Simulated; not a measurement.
Reaction (hydrogenolysis of the Si–F bond): `C[SiH](F)[SiH2]F` + H₂ → `C[SiH](F)[SiH3]` + H–F

Isolated molecules relaxed with PBE0-D4/def2-TZVP; ΔE leaves out vibrations. CBS: MP2 limit from def2 TZ/QZ plus the TZ coupled-cluster correction, frozen cores. This one scheme is used for every species. Functionals use def2-TZVPP. B3LYP here is the variant with VWN-RPA as its local correlation; programs differ in this. HSE06 is defined as in plane-wave codes. One conformer a species, not always the lowest.

| level | ΔE (kJ/mol) | difference from CCSD(T)/CBS |
| --- | --- | --- |
| PBE-D4 | 89.9 | -5.5 |
| revPBE-D4 | 90.3 | -5.1 |
| r2SCAN-D4 | 101.2 | 5.8 |
| r2SCANh-D4 | 99.4 | 4.0 |
| CAM-B3LYP-D4 | 102.1 | 6.7 |
| ωB97X-V | 98.3 | 2.9 |
| B2PLYP | 100.0 | 4.6 |
| B3LYP | 99.0 | 3.6 |
| HSE06 | 86.9 | -8.5 |
| BHLYP | 100.3 | 4.9 |
| LC-ωPBE | 92.4 | -3.0 |
| MP2/def2-SVP | 86.2 | -9.2 |
| MP2/def2-TZVPP | 97.9 | 2.5 |
| SCS-MP2/def2-TZVPP | 99.6 | 4.2 |
| CCSD(T)/def2-TZVPP | 92.6 | -2.8 |
| MP2/CBS(def2) | 100.7 | 5.3 |
| CCSD(T)/CBS | 95.4 | 0 |

Largest T1 diagnostic among the species: 0.012.

At CCSD(T), def2-SVP lies −15.4 kJ/mol from the extrapolated value and def2-TZVPP −2.8 kJ/mol. From r2SCAN to r2SCAN0 (25 % exact exchange), in def2-TZVPP and without D4, ΔE moves by −4.3 kJ/mol. Leaving LDA and LC-ωPBE aside and taking each functional with its dispersion term where it has one, the values, not all of them listed here, spread over 14.7 kJ/mol, from HSE06-D4 to BLYP-D4.

CCSD(T)/CBS has its own doubt, a few kJ/mol and more with outer-core shells, so smaller differences from it don't rank the levels.

Wall times of runs on species here (2 to 11 atoms): revPBE-D4/def2-TZVPP single point (4 runs), 0.1 to 1.9 s each; CCSD(T)/def2-SVP single point (4 runs), 0.1 to 4.8 s each; r2SCAN-D4/def2-TZVPP single point (4 runs), 0.2 to 4.8 s each; PBE0-D4/def2-TZVP vibrational analysis (4 runs), 0.15 s to 2.2 min each. They ran on 2 to 4 threads of Arm Neoverse V1 or Intel Xeon Platinum 8488C (where recorded). Some hosts were shared, and the program was a development build.
